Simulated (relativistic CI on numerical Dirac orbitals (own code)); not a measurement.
**What each ingredient does to the levels of Rg LXXXVII**

Base calculation: Dirac-Coulomb-Breit CI, orbitals from a KLI potential per configuration, model QED (radiative potential, 1s self-energy scaled to tabulated hydrogen-like ionisation energies up to Z = 110 and extrapolated), unscaled Slater integrals.

Configurations in the expansion (outside the closed core [Ne]): 3s²3p⁶3d⁷, 3s²3p⁵3d⁸, 3s²3p⁴3d⁹, 3s3p⁶3d⁸, 3p⁶3d⁹, 3s²3p⁶3d⁶4s, 3s3p⁵3d⁹, 3s²3p⁶3d⁶4p, 3s²3p⁶3d⁶4d, 3s²3p⁴3d⁸4s, 3s²3p⁵3d⁷4s, 3s²3p⁶3d⁶4f, 3s²3p⁶3d⁵4s², 3s²3p⁴3d⁸4p, 3s²3p⁵3d⁷4p, 3s²3p⁴3d⁸4d, 3s²3p⁶3d⁵4s4p, 3s3p⁵3d⁸4s, 3s²3p⁶3d⁵4s4d, 3s²3p⁵3d⁷4d, 3s²3p⁶3d⁶5s, 3s²3p⁶3d⁵4p², 3s²3p⁵3d⁶4s², 3s²3p⁵3d⁷4f, 3s²3p⁶3d⁶5p, 3s3p⁶3d⁷4s, 3s²3p⁶3d⁶5d, 3s²3p⁶3d⁶5f, 3s3p⁵3d⁸4d, 3s3p⁶3d⁷4p, 3p⁶3d⁸4s, 3s²3p⁵3d⁷5s, 3p⁶3d⁸4p, 3p⁶3d⁷4s². Levels of other configurations are missing.

Variants: (1) P86 correlation estimate; (2) configuration mixing switched off; (3) Breit term removed. Shifts of the energy above 3s²3p⁶3d⁷ ⁴F9/2, in eV, for the lowest level and the first level of each name with at least 55 % of one term (blank where a level changes its place among those of its configuration and J or its character, or is not in the variant):

| Level | Base | Δ(1) | Δ(2) | Δ(3) |
| --- | --- | --- | --- | --- |
| 3s²3p⁶3d⁷ ⁴F9/2 | 0.00 | 0.00 | 0.00 | 0.00 |
| 3s²3p⁶3d⁷ ⁴F7/2 | 462.93 | 0.00 | -0.37 | +5.18 |
| 3s²3p⁶3d⁷ ²H11/2 | 483.22 | 0.00 | -0.47 | +11.82 |
| 3s²3p⁶3d⁷ ²F7/2 | 499.94 | 0.00 | +0.20 | +7.00 |
| 3s²3p⁶3d⁷ ²F5/2 | 506.18 | 0.00 | +0.34 | +4.54 |
| 3s²3p⁶3d⁷ ²D3/2 | 540.63 | 0.00 | +1.40 | +1.34 |
| 3s²3p⁶3d⁷ ⁴F5/2 | 936.49 | 0.00 | -0.40 | +10.85 |
| 3s²3p⁵3d⁸ ⁴G°11/2 | 1059.61 | +0.40 | -1.62 | +11.96 |
| 3s²3p⁵3d⁸ ⁴F°9/2 | 1090.68 | +0.40 | -0.84 | +10.78 |
| 3s²3p⁵3d⁸ ²P°1/2 | 1113.90 | +0.40 | -0.56 | +6.71 |
| 3s²3p⁵3d⁸ ²P°3/2 | 1140.63 | +0.40 | -0.28 | +3.90 |
| 3s²3p⁵3d⁸ ⁴G°9/2 | 1534.04 | +0.40 | -1.65 | +17.97 |
| 3s²3p⁵3d⁸ ²H°11/2 | 1564.62 | +0.40 | -1.61 | +21.70 |
| 3s²3p⁵3d⁸ ²G°9/2 | 1600.48 | +0.40 | -0.98 | +20.15 |

At this charge energies of transitions that change n are usually good to better than 1 %, and those within a shell (Δn = 0) to a few per cent.

Ionisation energy from the two ground configurations alone: base 12653.4 eV; Breit term removed 12664.6 eV.

LS names give the leading component of a level, which can be under half, so a name can repeat, a term be missing and a line seem to break the LS rules.

Run times: 4 timed runs behind this needed 6.2 to 7.6 s of wall time each, on one thread (processor not recorded).
